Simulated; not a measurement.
The numbers below are computed, except where a source is named.
Question: Db I, configuration [Rn] 5f14 6d3 7s1 7p1 (not the ground configuration). Code: a radial shooting solver on a logarithmic mesh with Libxc functionals. Model: scalar-relativistic Kohn-Sham, LDA (Slater exchange, Perdew-Zunger correlation), spin-polarised, spherical densities, point nucleus; open shells are filled with parallel spins first (spin-orbit coupling, left out, can overturn this in heavy ions). Some entries of the table are withheld. Estimate them.

orbital  occ.  eigenvalue (hartree)  <1/r> (bohr^-1)
1s up       1             -5962.931            161.8
1s down     1             -5962.931            161.8
2s up       1             -1176.928            38.12
2s down     1             -1176.926            38.12
2p up       3             -918.5643            28.71
2p down     3             -918.5624            28.71
3s up       1             -309.2681            13.76
3s down     1             -309.2672            13.76
3p up       3             -239.7161            11.19
3p down     3             -239.7152            11.19
3d up       5             -192.3503            10.19
3d down     5             -192.3489            10.19
4s up       1             -84.82003            6.023
4s down     1             -84.81827            6.023
4p up       3             -62.28900            5.035
4p down     3             -62.28722            5.035
4d up       5             -44.25011            4.529
4d down     5             -44.24811            4.529
4f up       7             -26.59528            4.185
4f down     7             -26.59344            4.186
5s up       1             -20.40936            2.822
5s down     1             -20.40579            2.821
5p up       3             -13.05531            2.349
5p down     3             -13.05190            2.349
5d up       5              -6.70921            1.984
5d down     5              -6.70513            1.985
6s up       1              -3.17653            1.211
6s down     1              -3.15570            1.216
6p up       3              -1.43769           0.9155
6p down     3              -1.39609           0.9252
5f up       7              -0.92492            1.461
5f down     7              -0.91255            1.468
7s up       1                   (1)           0.4190
7s down     0                   (2)           0.4117
6d up       3              -0.19059           0.5318
6d down     0              -0.11238           0.5391
7p up       1              -0.09069           0.2691
7p down     0              -0.03413           0.2156

Answer: 
(1) 7s up eigenvalue (hartree): -0.31249
(2) 7s down eigenvalue (hartree): -0.22393

Cost: the run behind this took 0.52 s on one thread (processor not recorded).
